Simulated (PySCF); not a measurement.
# Correlation energy of Ti (titanium, neutral)

[Ar] 3d1 4s2 4p1, one real determinant (an excited configuration). Computed with PySCF 2.14 in def2-TZVPPD (6s6p4d2f1g, 67 functions), with no relativity, point nucleus. Frozen: [Ne]; 12 electrons correlated.

| level | correlation energy (mhartree) |
| --- | --- |
| CCSD | -328.08 |
| (T) | -30.04 |
| CCSD(T) | -358.12 |

Diagnostics: T1 = 0.082, D1 = 0.3838, largest double amplitude 0.312.

Is a single reference adequate?

Not fully. The real determinant used has ⟨L²⟩ near 8 against 12 for a pure F term, so it mixes terms. T1 exceeds 0.03, a sign that the reference determinant is poor. A double-excitation amplitude exceeds 0.15, a sign of near-degeneracy.

The reference is one real determinant that mixes LS terms of this configuration.

This basis was not built for core-valence correlation, so the inner-shell part is incomplete.
